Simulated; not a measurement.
`O[Si](O)(O)CF` + `CC(C)[O][Al]([F])[Cl]` → `O[Si](O)(O)[O][Al]([F])[Cl]` + `CC(C)CF`  (formal exchange of groups at the Si–C bond)

Gas-phase electronic energies from the program, PBE0-D4/def2-TZVP geometries. CCSD(T)/CBS adds triple-zeta CCSD(T) − MP2 to the extrapolated MP2 energy (def2 sets, frozen cores). Functionals use def2-TZVPP. B3LYP here is the variant with VWN-RPA as its local correlation; programs differ in this. Each species was taken in one conformer, which may not be the lowest.

| level | ΔE (eV) | difference from CCSD(T)/CBS |
| --- | --- | --- |
| PBE-D4 | -1.90 | 0.26 |
| r2SCAN-D4 | -2.08 | 0.08 |
| PBE0-D4 | -2.03 | 0.13 |
| B3LYP-D4 | -2.03 | 0.13 |
| ωB97X-V | -2.05 | 0.11 |
| ωB97M-V | -2.07 | 0.09 |
| B2PLYP | -2.11 | 0.05 |
| PBE | -1.90 | 0.26 |
| r2SCAN | -2.08 | 0.08 |
| PBE0 | -2.04 | 0.12 |
| B3LYP | -2.04 | 0.12 |
| HF/def2-TZVPP | -2.30 | -0.14 |
| MP2/def2-TZVPP | -2.23 | -0.07 |
| SCS-MP2/def2-TZVPP | -2.21 | -0.05 |
| CCSD/def2-TZVPP | -2.20 | -0.04 |
| CCSD(T)/def2-TZVPP | -2.16 | 0.00 |
| HF/def2-QZVPP | -2.32 | -0.16 |
| MP2/def2-QZVPP | -2.24 | -0.08 |
| SCS-MP2/def2-QZVPP | -2.22 | -0.06 |
| HF/CBS(def2) | -2.33 | -0.17 |
| MP2/CBS(def2) | -2.23 | -0.07 |
| CCSD/CBS(def2) | -2.20 | -0.04 |
| CCSD(T)/CBS | -2.16 | 0 |

Largest T1 diagnostic among the species: 0.012.

From PBE to PBE0 (25 % exact exchange), in def2-TZVPP and without D4, ΔE moves by −0.14 eV. In def2-TZVPP, CCSD(T) changes the Hartree–Fock value by +0.14 eV (the triples alone add +0.03 eV) and MP2 changes it by +0.07 eV.

CCSD(T)/CBS has its own doubt, a few kJ/mol and more with outer-core shells, so smaller differences from it don't rank the levels.

Wall times of runs on species here (11 to 14 atoms): PBE-D4/def2-TZVPP single point (4 runs), 2.4 to 9.5 s each on 2 to 4 threads, plus one NVIDIA H100 GPU for one of the runs; PBE0-D4/def2-TZVP vibrational analysis (2 runs), 2.7 to 3.3 min each on 2 to 4 threads, plus one NVIDIA H100 GPU for one of the runs. They ran on AMD EPYC 7R13 or Arm Neoverse V1 (where recorded). Some hosts and some GPUs were shared, and the program was a development build.
